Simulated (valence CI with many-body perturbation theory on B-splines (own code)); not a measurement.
# Sg93+: electric-dipole lines

Level of theory: configuration interaction combined with many-body perturbation theory (CI+MBPT): three valence electrons over a frozen Dirac-Fock core [Ne], a basis of 11 s, 11 p, 9 d, 7 f, 5 g, 2 h, 1 i functions for each j, with the one-electron correlation potential Σ1, the two-electron term Σ2, the three-electron term Σ3, Breit, model QED; selected CI, second order for the rest (own B-spline code, finite nucleus).

The last digits are not significant, and no measured levels were compared; by estimate large intervals hold to a few tenths of a per cent, small ones and those within an open d or f shell to about a per cent.

Lines 151 to 200 of 265 in falling wavelength, among levels below 49045 × 10³ cm⁻¹, chosen from the strongest by gf and those to the six lowest levels. Wavelengths and rates use the calculated energies. Electric multipoles are in the length gauge, E1 and E2 with the static RPA response of the core. Weak lines are less certain than strong ones. Lines between different terms over intervals too small for the method are left out, as are lines whose strength nearly cancels. The highest levels of a list are the least certain.

Levels are named by their leading jj configuration (3d3/2^4 stands for four electrons in 3d with j = 3/2), which in mixed levels can hold well under half, so a name can repeat and another be missing. Letters in brackets count levels of one name in rising energy.

```
λ vac (nm)                          Upper                       Lower   A (s⁻¹)  S (a.u.)
    0.4848  (3p1/2 3p3/2 3d3/2) J=3/2 [b]      (3s 3p1/2 3d3/2) J=1/2  8.08e+13  1.82e-02
    0.4848  (3p1/2 3p3/2 3d3/2) J=3/2 [a]  (3s 3p1/2 3d3/2) J=3/2 [a]  3.65e+13  8.21e-03
    0.4845     (3s 3p3/2 3d5/2) J=3/2 [b]          (3s^2 3d5/2) J=5/2  9.41e+13  2.11e-02
    0.4843     (3s 3p3/2 3d3/2) J=3/2 [a]      (3s 3p1/2 3p3/2) J=5/2  8.27e+11  1.85e-04
    0.4841             (3s 3d3/2^2) J=3/2       (3p1/2^2 3p3/2) J=3/2  2.99e+13  6.69e-03
    0.4840     (3s 3p3/2 3d5/2) J=5/2 [b]          (3s^2 3d5/2) J=5/2  8.78e+13  2.95e-02
    0.4837  (3p1/2 3p3/2 3d3/2) J=1/2 [a]  (3s 3p1/2 3d3/2) J=3/2 [a]  6.99e+13  7.81e-03
    0.4832             (3s 3p3/2^2) J=3/2          (3s^2 3p3/2) J=3/2  1.52e+14  3.38e-02
    0.4830         (3s 3p3/2 3d3/2) J=7/2      (3s 3p1/2 3p3/2) J=5/2  5.62e+13  2.50e-02
    0.4829  (3p1/2 3p3/2 3d3/2) J=5/2 [b]       (3p1/2^2 3p3/2) J=3/2  2.51e+13  8.36e-03
    0.4827     (3s 3d3/2 3d5/2) J=7/2 [b]      (3s 3p1/2 3d5/2) J=7/2  5.09e+13  2.26e-02
    0.4824  (3p1/2 3p3/2 3d5/2) J=5/2 [b]  (3s 3p1/2 3d5/2) J=5/2 [a]  1.51e+13  5.03e-03
    0.4823     (3s 3p3/2 3d3/2) J=3/2 [b]      (3s 3p1/2 3p3/2) J=1/2  5.77e+13  1.28e-02
    0.4822          (3p1/2 3p3/2^2) J=3/2  (3s 3p1/2 3p3/2) J=3/2 [a]  7.12e+12  1.58e-03
    0.4820  (3p1/2 3p3/2 3d3/2) J=5/2 [b]      (3s 3p1/2 3d3/2) J=5/2  3.58e+13  1.19e-02
    0.4816  (3p1/2 3p3/2 3d3/2) J=1/2 [b]       (3p1/2^2 3p3/2) J=3/2  5.07e+13  5.59e-03
    0.4812     (3s 3p3/2 3d3/2) J=5/2 [b]      (3s 3p1/2 3p3/2) J=5/2  7.39e+13  2.44e-02
    0.4810         (3s 3p1/2 3d3/2) J=1/2          (3s 3p1/2^2) J=1/2  7.74e+13  8.50e-03
    0.4805     (3s 3d3/2 3d5/2) J=5/2 [b]      (3s 3p1/2 3d5/2) J=3/2  4.15e+13  1.36e-02
    0.4804     (3s 3d3/2 3d5/2) J=5/2 [a]  (3s 3p1/2 3d5/2) J=5/2 [a]  5.89e+13  1.93e-02
    0.4804          (3p1/2 3d3/2^2) J=1/2       (3p1/2^2 3d3/2) J=3/2  5.92e+13  6.47e-03
    0.4801             (3s 3d3/2^2) J=1/2  (3s 3p1/2 3d3/2) J=3/2 [b]  1.02e+14  1.12e-02
    0.4799     (3s 3d3/2 3d5/2) J=7/2 [c]  (3s 3p1/2 3d5/2) J=5/2 [b]  8.33e+13  3.64e-02
    0.4799          (3p1/2 3d3/2^2) J=3/2       (3p1/2^2 3d3/2) J=3/2  1.16e+14  2.53e-02
    0.4798     (3s 3d3/2 3d5/2) J=5/2 [b]  (3s 3p1/2 3d5/2) J=5/2 [b]  5.91e+13  1.93e-02
    0.4794     (3s 3p3/2 3d3/2) J=1/2 [a]  (3s 3p1/2 3p3/2) J=3/2 [a]  5.85e+13  6.36e-03
    0.4789         (3s 3d3/2 3d5/2) J=9/2      (3s 3p1/2 3d5/2) J=7/2  1.06e+14  5.77e-02
    0.4786     (3s 3p3/2 3d3/2) J=3/2 [a]  (3s 3p1/2 3p3/2) J=3/2 [a]  1.14e+14  2.46e-02
    0.4784     (3s 3d3/2 3d5/2) J=3/2 [a]  (3s 3p1/2 3d5/2) J=5/2 [a]  7.02e+13  1.52e-02
    0.4781     (3s 3d3/2 3d5/2) J=3/2 [b]      (3s 3p1/2 3d5/2) J=3/2  7.33e+13  1.58e-02
    0.4780     (3s 3d3/2 3d5/2) J=7/2 [b]  (3s 3p1/2 3d5/2) J=5/2 [a]  1.77e+13  7.64e-03
    0.4773     (3s 3d3/2 3d5/2) J=3/2 [b]  (3s 3p1/2 3d5/2) J=5/2 [b]  4.48e+13  9.63e-03
    0.4773     (3s 3p3/2 3d3/2) J=3/2 [b]  (3s 3p1/2 3p3/2) J=3/2 [b]  8.53e+13  1.83e-02
    0.4772             (3s 3d3/2^2) J=3/2  (3s 3p1/2 3d3/2) J=3/2 [a]  7.38e+13  1.58e-02
    0.4768     (3s 3d3/2 3d5/2) J=7/2 [c]      (3s 3p1/2 3d5/2) J=7/2  1.80e+13  7.71e-03
    0.4767  (3p1/2 3p3/2 3d3/2) J=3/2 [b]       (3p1/2^2 3p3/2) J=3/2  7.44e+13  1.59e-02
    0.4767     (3s 3d3/2 3d5/2) J=5/2 [b]      (3s 3p1/2 3d5/2) J=7/2  6.82e+12  2.19e-03
    0.4765          (3p1/2 3p3/2^2) J=1/2  (3s 3p1/2 3p3/2) J=3/2 [a]  1.99e+10  2.13e-06
    0.4764     (3s 3p1/2 3d3/2) J=3/2 [b]          (3s 3p1/2^2) J=1/2  1.47e+14  3.13e-02
    0.4764     (3s 3p3/2 3d3/2) J=1/2 [b]      (3s 3p1/2 3p3/2) J=1/2  9.56e+13  1.02e-02
    0.4760  (3p1/2 3p3/2 3d3/2) J=5/2 [b]  (3s 3p1/2 3d3/2) J=3/2 [a]  2.67e+12  8.54e-04
    0.4759             (3s^2 3d3/2) J=3/2          (3s^2 3p1/2) J=1/2  1.49e+14  3.18e-02
    0.4756     (3s 3p3/2 3d3/2) J=5/2 [b]  (3s 3p1/2 3p3/2) J=3/2 [a]  1.27e+13  4.05e-03
    0.4756         (3s 3d3/2 3d5/2) J=1/2      (3s 3p1/2 3d5/2) J=3/2  1.26e+14  1.34e-02
    0.4756             (3s 3d3/2^2) J=1/2      (3s 3p1/2 3d3/2) J=1/2  9.39e+13  9.97e-03
    0.4743     (3s 3p3/2 3d3/2) J=5/2 [c]  (3s 3p1/2 3p3/2) J=3/2 [b]  1.29e+13  4.07e-03
    0.4734     (3s 3p3/2 3d3/2) J=3/2 [b]      (3s 3p1/2 3p3/2) J=5/2  9.50e+09  1.99e-06
    0.4728             (3s 3d3/2^2) J=5/2       (3p1/2^2 3p3/2) J=3/2  5.09e+12  1.59e-03
    0.4720     (3s 3d3/2 3d5/2) J=5/2 [b]  (3s 3p1/2 3d5/2) J=5/2 [a]  1.08e+13  3.37e-03
    0.4719             (3s 3d3/2^2) J=5/2      (3s 3p1/2 3d3/2) J=5/2  5.05e+13  1.57e-02
```

Time and hardware: the calculation behind this took 99 s of wall time on one thread of Arm Neoverse V1. The host was shared with other jobs.
